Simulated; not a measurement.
`OB[CH2][AlH2]` + `N[SiH3]` → `N[SiH2]B[CH2][AlH2]` + H₂O  (formal exchange of groups at a B–O bond)

Computed with an electronic-structure code on PBE0-D4/def2-TZVP structures; ΔE is electronic, products minus reactants. CCSD(T)/CBS adds triple-zeta CCSD(T) − MP2 to the extrapolated MP2 energy (def2 sets, frozen cores). This one scheme is used for every species. DFT in def2-TZVPP. One conformer a species, not always the lowest. Close contacts that the SMILES don't draw, and that count in the energies: H···Al 1.86 Å in `N[SiH2]B[CH2][AlH2]`.

Task: Is it downhill or uphill in electronic energy at CCSD(T)/CBS, and by how much? (An estimate is asked.)

Result: the program gave: Uphill: ΔE = +113.8 kJ/mol.

Task: What do these levels give: r2SCAN-D4, PBE0-D4, ωB97M-V, HF/def2-TZVPP, CCSD/def2-TZVPP, SCS-MP2/def2-QZVPP? (Estimate.)

Result: The calculation gave: r2SCAN-D4 108.4, PBE0-D4 101.4, ωB97M-V 120.9, HF/def2-TZVPP 181.8, CCSD/def2-TZVPP 129.0, SCS-MP2/def2-QZVPP 130.7 kJ/mol.

Largest T1 diagnostic among the species: 0.013.

From PBE to PBE0 (25 % exact exchange), in def2-TZVPP and without D4, ΔE moves by +7.3 kJ/mol. In def2-TZVPP, CCSD(T) changes the Hartree–Fock value by −62.3 kJ/mol (the triples alone add −9.5 kJ/mol) and MP2 changes it by −59.4 kJ/mol. The D4 term adds −14.6 kJ/mol with B3LYP and −8.0 kJ/mol with PBE0; it sums over pairs of atoms, weighted by their polarisabilities, and B3LYP, whose exchange is more repulsive, gets the larger term.

B3LYP here is the variant with VWN-RPA as its local correlation; programs differ in this.

Wall-clock times of runs on species here (3 to 14 atoms): B97M-V/def2-TZVPP single point (3 runs), 0.55 to 13 s each; wB97M-V/def2-TZVPP single point (4 runs), 0.55 to 18 s each; PBE0-D4/def2-TZVP relaxation (4 runs), 0.8 to 91 s each; CCSD(T)/def2-TZVPP single point (4 runs), 0.3 s to 14 min each. They ran on 2 to 4 threads of Arm Neoverse V1 or Arm Neoverse V2 (where recorded). Some hosts were shared, so the times are rough. The program was a development build.
